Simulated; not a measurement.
Rf XIII, 92 electrons, occupied as [Rn] 5f5 7s1 (not the ground configuration). Calculated with a radial shooting solver on a logarithmic mesh with Libxc functionals: scalar-relativistic Kohn-Sham, BLYP, spin-unpolarised, spherical densities, finite nucleus; Fermi nuclear charge, rms radius 5.95 fm (estimated from 0.836 A^(1/3) + 0.57 fm).

Unscreened Slater integrals over Kohn-Sham orbitals (eV).

| integral | value |
|---|---|
| F0(7s,7s) | 13.371 |
| F0(7s,6p) | 15.465 |
| G1(7s,6p) | 1.9191 |
| F0(7s,5f) | 16.654 |
| G3(7s,5f) | 1.1470 |
| F0(7s,6s) | 15.942 |
| G0(7s,6s) | 1.0046 |
| F0(6p,6p) | 20.744 |
| F2(6p,6p) | 11.443 |
| F0(6p,5f) | 23.858 |
| F2(6p,5f) | 10.195 |
| G2(6p,5f) | 4.7504 |
| G4(6p,5f) | 3.9168 |
| F0(6p,6s) | 22.120 |
| G1(6p,6s) | 13.799 |
| F0(5f,5f) | 31.417 |
| F2(5f,5f) | 16.257 |
| F4(5f,5f) | 10.939 |
| F6(5f,5f) | 8.1696 |
| F0(5f,6s) | 26.556 |
| G3(5f,6s) | 6.8188 |
| F0(6s,6s) | 24.020 |

Derived for the open shells (J is the average intra-shell exchange parameter used in DFT+U). 5f: F4/F2 = 0.673, F6/F2 = 0.503, J = (286 F2 + 195 F4 + 250 F6)/6435 = 1.371 eV.

Run time: the calculation behind this took 0.22 s of wall time on one thread of Arm Neoverse N1. The host was shared with other jobs.
